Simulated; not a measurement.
Results of a calculation; reference values are marked as such.
Correlation energies from several functionals, in hartree. Species: Ra [Rn] 7s2; Sr+ [Kr] 5s1; Cr+ [Ar] 3d5; Re+ [Xe] 4f14 5d5 6s1; No2+ [Rn] 5f14. Level of theory: non-relativistic Kohn-Sham, PBE, spin-polarised, spherical densities, point nucleus (a radial shooting solver on a logarithmic mesh with Libxc functionals). Every spin shell is full or empty, so the densities are truly spherical. Functionals are evaluated on that one density, not self-consistently.

functional       Ra      Sr+       Cr+      Re+     No2+
PW92        -9.1827  -3.4029   -1.9208  -7.6098  -10.912
PZ          -9.1939  -3.4008   -1.9105  -7.6090  -10.926
Chachiyo    -9.0854  -3.3552   -1.8838  -7.5215  -10.803
PBE         -5.4274  -1.8254  -0.97730  -4.4457  -6.5833
PBEsol      -6.0715  -2.0856   -1.1263  -4.9838  -7.3222
LYP         -4.7557  -1.8086   -1.0069  -3.9433  -5.6083
PW91        -5.8198  -1.9817   -1.0667  -4.7758  -7.0393
AM05        -8.6623  -3.1478   -1.7608  -7.1665  -10.341
TPSS        -5.4257  -1.8270  -0.97965  -4.4381  -6.5795
SCAN        -5.4679  -1.8265  -0.97943  -4.4949  -6.6441
B95         -6.7584  -2.2082   -1.1502  -5.5020  -8.2393
Tao-Mo      -5.3085  -1.7465  -0.91956  -4.3408  -6.4668

Timing: 5 timed runs behind this took 0.14 to 0.28 s of wall time each (median 0.25 s), on one thread (processor not recorded).
